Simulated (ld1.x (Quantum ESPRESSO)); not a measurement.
Configuration tests for ruthenium (RRKJ)

Ru, norm-conserving RRKJ (Kleinman–Bylander form), made with ld1.x (Quantum ESPRESSO) 7.5 (LDA (PZ), scalar-relativistic). Core [Ar] 3d10, reference 4s2 4p6 4d7 5s0 5p1. Waves: 4p (bound): rc 1.40 bohr; 4d (bound): rc 1.45 bohr; 4s (bound): rc 1.40 bohr. Local part: the s channel. Core correction: Bessel-smoothed model core inside 0.75 bohr. rho0 = 0.02.

Occupied shells without a wave of their own: 5p. They enter only through the test configuration that unscreens the potential, and ld1.x also counts them in the model core charge.

Energies are relative to the spin-unpolarised reference configuration 4s2 4p6 4d7 5s0 5p1; without spin polarisation the order of configurations can differ from experiment. Spin-polarised rows fill each open shell by Hund’s rule, majority spin first.

ld1.x takes every shell without a wave as core, so the model core holds the 5p electrons as well and exchange and correlation see them twice. This cancels in the reference configuration, but the file is broken for other ones, and its errors say nothing about a proper core correction.

```
               valence configuration  charge  ΔE all-electron (eV)  error AE − PS (meV)
                 4s2 4p6 4d7 5s1 5p0       0                -3.585                 +369
                 4s2 4p6 4d7 5s0 5p0      +1                 4.029                 -289
                 4s2 4p6 4d6 5s0 5p0      +2                22.466                 -526
                 4s1 4p6 4d7 5s1 5p0      +1                79.192                 +482
               4s2 4p6 4d7 5s0.5 5p0    +0.5                -0.569                  +97
                 4s2 4p6 4d4 5s0 5p0      +4                98.027                 -925
                 4s2 4p6 4d8 5s0 5p0       0                -3.852                  -80
4s2 4p6 4d7 5s0 5p1 (spin-polarised)       0                -1.482                 -8.3
4s2 4p6 4d7 5s1 5p0 (spin-polarised)       0                -5.234                 +373
```

Levels in the configuration 4s2 4p6 4d7 5s0 5p0:

```tsv
level	all-electron (eV)	pseudo (eV)
4s	-83.908	-84.168
4p	-54.026	-54.275
4d	-12.803	-13.035
```

Timing: the calculation behind this took 2.5 s on one thread (processor not recorded).
